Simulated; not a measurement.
All-electron atom: the radium ion Ra80+ in [He] 2s2 2p4.

All-electron calculation, scalar-relativistic Kohn-Sham, LB94 model potential, spin-polarised, spherical densities, finite nucleus; open shells are filled with parallel spins first (spin-orbit coupling, left out, can overturn this in heavy ions); Fermi nuclear charge, rms radius 5.7211 fm. Program: a radial shooting solver on a logarithmic mesh with Libxc functionals.

Energy parts (eV):
part                  energy
kinetic            488311.20
electron-nucleus  -899562.22
Hartree             18746.74
(The LB94 potential has no energy functional, so no total or exchange-correlation energy is given.)

Orbitals (lengths in bohr, moments of r in powers of bohr):
orbital  occ.  eigenvalue (eV)      <r>
1s down     1        -113524.0  0.01452
1s up       1        -113515.9  0.01452
2s up       1        -27518.83  0.05989
2s down     1        -27455.99  0.05993
2p up       3        -24593.31  0.05477
2p down     1        -24531.26  0.05479

The highest occupied level is 2p down at -24531 eV. The density falls to 0.001 e/bohr^3 at r = 0.26 bohr.

Cost: the calculation behind this took 0.14 s of wall time on one thread (processor not recorded).
